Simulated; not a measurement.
Computed with an electronic-structure code on PBE0-D4/def2-TZVP structures; ΔE is electronic, products minus reactants. CCSD(T)/CBS adds triple-zeta CCSD(T) − MP2 to the extrapolated MP2 energy (def2 sets, frozen cores). DFT in def2-TZVPP. Scalar relativity is left out up to krypton. Each species was taken in one conformer, which may not be the lowest.

Reaction (substitution at a C–Si bond): `O[SiH](O)CF` + `[NH2][ZnH]` → `FC[NH][ZnH]` + `O[SiH2]O`

```json
{"level": "ωB97M-V", "ΔE (eV)": "0.13"}
{"level": "MP2/def2-QZVPP", "ΔE (eV)": "0.12"}
```

Problem. What does CCSD(T)/CBS give? (Best estimate.)

Solution. Computed: +0.14 eV. The listed levels differ from it by -0.01, -0.02 eV.

Largest T1 diagnostic among the species: 0.016.

In def2-TZVPP, CCSD(T) changes the Hartree–Fock value by +0.06 eV (the triples alone add −0.00 eV) and MP2 changes it by +0.06 eV.

CCSD(T)/CBS has its own doubt, a few kJ/mol, so smaller differences from it don't rank the levels.

Wall times of runs on species here: CCSD(T)/def2-TZVPP single point (2 runs), 11 s to 2.2 min each. They ran on 4 threads of Arm Neoverse V1. Shared hosts; development build.
